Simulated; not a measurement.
The numbers below are computed, except where a source is named.
Excited configurations of Np I: one electron is placed in a higher orbital outside [Rn] 5f4 6d1 7s1. The ground configuration is [Rn] 5f4 6d1 7s2. Code: a radial shooting solver on a logarithmic mesh with Libxc functionals. Model: scalar-relativistic Kohn-Sham, r2SCAN, spin-polarised, spherical densities, finite nucleus; open shells are filled with parallel spins first (spin-orbit coupling, left out, can overturn this in heavy ions); meta-GGA in the generalised Kohn-Sham scheme; Fermi nuclear charge, rms radius 5.7436 fm. Excitation = E - E(ground); binding = E(ion) - E, where the ion is the core of charge +1; n* = 1/sqrt(2 binding) in atomic units, and the quantum defect is n - n*.

outer orbital	excitation (eV)	binding (eV)	n*	quantum defect	eigenvalue (eV)	<r> (bohr)
7p	1.898	3.839	1.883	5.117	-2.130	5.389
7d	4.300	1.436	3.078	3.922	-0.694	11.70
7f	5.120	0.616	4.698	2.302	-0.350	29.41

The Delta-SCF ionisation energy is 5.736 eV (NIST Atomic Spectra Database: 6.266 eV, measured). Self-interaction in the functional shifts the binding energies and quantum defects, so they are the method's values and not measured ones. Open shells are spherical and high-spin; term and fine-structure splittings are not resolved. Spin-orbit splitting is averaged out at the scalar-relativistic level.

Run times: 5 timed runs behind this needed 0.39 to 0.47 s of wall time each (median 0.41 s), on one thread (processor not recorded).
